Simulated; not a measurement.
H8N3Si3, charge -1, triplet, geometry from GFN2-xTB of the parent state (a state made from the parent by changing its charge; the spin is typed, not shown lowest) (a gas-phase anion, which may not be bound at this level); HF/STO-3G.

Here is a job for the program.
Input:
```yaml
crystal:
  periodic: [false, false, false]
  atoms:
    - {symbol: N, position_ang: [0.97128942, 1.38993730, -0.17320413]}
    - {symbol: Si, position_ang: [1.75330031, -0.08677387, -0.17183149]}
    - {symbol: N, position_ang: [0.66248570, -1.48036245, -0.15613117]}
    - {symbol: Si, position_ang: [-0.99162389, -1.34963151, 0.24420475]}
    - {symbol: N, position_ang: [-1.68418900, 0.15527348, -0.17831757]}
    - {symbol: Si, position_ang: [-0.66363073, 1.57086144, 0.14513596]}
    - {symbol: H, position_ang: [2.68707511, -0.34638794, 0.97568392]}
    - {symbol: H, position_ang: [2.57572476, -0.34018384, -1.39231583]}
    - {symbol: H, position_ang: [1.10062366, -2.37593949, -0.02010163]}
    - {symbol: H, position_ang: [-1.72116822, -2.42527539, -0.48092993]}
    - {symbol: H, position_ang: [-1.25108403, -1.52069039, 1.69505650]}
    - {symbol: H, position_ang: [-2.05396142, 0.17396467, -1.11494531]}
    - {symbol: H, position_ang: [-1.28959927, 2.62358772, -0.70135263]}
    - {symbol: H, position_ang: [-1.06735281, 1.87460119, 1.54734565]}
basis:
  gaussian:
    orbitals: STO-3G
hamiltonian:
  xc: hf
total_charge: -1
magnetization: {spin_polarized: true, initial_magnetization: 2}
```

It wrote (shortened):

```
Functional definition: HF
616 factors; integrals over basis functions are off by at most 3.4e-5 eV
mean field evaluation 1: about -27814.5295 eV, gradient 1.9e1 eV
mean field evaluation 2: about -27814.7259 eV, gradient 1.9e1 eV
mean field evaluation 4: about -27819.7466 eV, gradient 3.6e0 eV
mean field evaluation 8: about -27820.2351 eV, gradient 4.2e-1 eV
mean field evaluation 16: about -27819.5188 eV, gradient 2.4e0 eV
mean field evaluation 32: about -27819.7128 eV, gradient 1.4e0 eV
mean field evaluation 64: about -27818.8864 eV, gradient 2.7e-1 eV
mean field evaluation 96: about -27811.3683 eV, gradient 2.5e1 eV
mean field -27820.25897612 eV, -1022.3756601235 hartree, gradient 4.1e-5 eV, S^2 2.014911; 0 other end points of the search recorded, 0 dependent functions left out
reference -27820.25897612 eV, -1022.3756601235 hartree; 37, 35 occupied and 13, 15 virtual orbitals, 616 factors
Total energy: -27820.25897612 eV, -1022.3756601235 hartree
```
